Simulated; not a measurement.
Results of a calculation; reference values are marked as such.
Es II, configuration [Rn] 5f11 7s1 (the NIST ground configuration).

Level of theory: scalar-relativistic Kohn-Sham, BLYP, spin-polarised, spherical densities, point nucleus; open shells are filled with parallel spins first (spin-orbit coupling, left out, can overturn this in heavy ions) (a radial shooting solver on a logarithmic mesh with Libxc functionals).

Energy parts (eV):
part                       energy
total                  -920621.88
kinetic                1124799.75
electron-nucleus      -2368890.67
Hartree                 338211.48
exchange-correlation    -14742.45

Orbitals (lengths in bohr, moments of r in powers of bohr; r(max) is where P^2 peaks):
orbital,occ.,eigenvalue (eV),r(max),<r^4>
1s up,1,-139393.6,0.007034,1.300e-07
1s down,1,-139393.6,0.007034,1.300e-07
2s up,1,-26828.22,0.04287,0.00001715
2s down,1,-26828.20,0.04287,0.00001715
2p up,3,-21609.85,0.03756,0.00001707
2p down,3,-21609.84,0.03756,0.00001707
3s up,1,-6932.479,0.1221,0.0006040
3s down,1,-6932.075,0.1221,0.0006039
3p up,3,-5510.228,0.1269,0.0007703
3p down,3,-5509.798,0.1269,0.0007702
3d up,5,-4425.163,0.1042,0.0006015
3d down,5,-4424.822,0.1042,0.0006014
4s up,1,-1843.304,0.2709,0.01176
4s down,1,-1843.038,0.2709,0.01177
4p up,3,-1380.865,0.2936,0.01710
4p down,3,-1380.645,0.2936,0.01710
4d up,5,-967.6829,0.2961,0.02105
4d down,5,-967.4361,0.2961,0.02103
4f up,7,-547.1510,0.2535,0.02166
4f down,7,-546.7614,0.2536,0.02163
5s up,1,-426.7716,0.5525,0.1936
5s down,1,-425.5548,0.5521,0.1929
5p up,3,-279.2640,0.6190,0.3300
5p down,3,-277.7102,0.6184,0.3287
5d up,5,-138.7208,0.6910,0.6411
5d down,5,-136.9231,0.6901,0.6402
6s up,1,-65.4416,1.160,4.760
6s down,1,-63.8794,1.162,4.846
6p up,3,-31.5926,1.417,13.80
6p down,3,-30.4416,1.424,14.19
5f up,7,-11.7848,0.8475,6.555
5f down,4,-10.0770,0.8473,7.479
7s up,1,-9.8145,3.049,280.2
7s down,0,-9.1724,3.077,301.3
6d up,0,-6.6202,2.260,218.1
6d down,0,-5.9404,2.288,251.4
7p up,0,-5.3036,4.223,1079

The highest occupied level is 7s up at -9.815 eV. For comparison, the ionisation energy in NIST's Atomic Spectra Database is 12.2 eV (semi-empirical). In exact Kohn-Sham theory the highest level is minus the ionisation energy, but local and semilocal functionals leave it too shallow, through self-interaction and a potential that decays too fast; potentials with the right tail come closer. The density falls to 0.001 e/bohr^3 at r = 4.37 bohr.

The run behind this took 0.46 s of wall time on one thread (processor not recorded).
